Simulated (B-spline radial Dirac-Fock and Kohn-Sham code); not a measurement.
## Two-hole binding energies of Db³⁵⁺

System: dubnium as Db³⁵⁺, [Xe] 4f14 5d2 (predicted ground configuration).

Calculated with a radial atomic solver, using ΔSCF Dirac-Fock with Breit, self-energy and vacuum polarisation, finite nucleus, configuration average. U is the two-hole binding energy less the two single-hole energies, the effective repulsion of the holes after relaxation. Each two-hole energy is an average over J within one jj subconfiguration.

```csv
holes,E(a) (eV),E(b) (eV),E(ab) (eV),U (eV)
1s⁻¹ 3p3/2⁻¹,161881.1,7329.9,169425.6,214.7
1s⁻¹ 3d5/2⁻¹,161881.1,6292.6,168368.2,194.6
2s⁻¹ 2p1/2⁻¹,33041.3,32023.4,65509.8,445.1
2p1/2⁻²,32023.4,32023.4,64655.3,608.5
2p1/2⁻¹ 2p3/2⁻¹,32023.4,24546.8,57021.8,451.6
2p3/2⁻²,24546.8,24546.8,49500.0,406.4
2s⁻¹ 3p3/2⁻¹,33041.3,7329.9,?,?
2s⁻¹ 3d3/2⁻¹,33041.3,6620.8,39866.7,204.6
2p1/2⁻¹ 3p3/2⁻¹,32023.4,7329.9,39546.0,192.8
2p1/2⁻¹ 3d3/2⁻¹,32023.4,6620.8,38848.9,204.8
2p3/2⁻¹ 3s⁻¹,24546.8,9596.2,34338.7,195.7
4d3/2⁻¹ 4d5/2⁻¹,2380.5,2291.5,4744.0,72.1
4f7/2⁻²,1819.4,1819.4,3713.9,75.0
5p3/2⁻²,1313.7,1313.7,2668.3,40.9
```

Q: Give the missing two-hole energy and U.

A: E(ab) = 40554.2 eV and U = 183.0 eV.
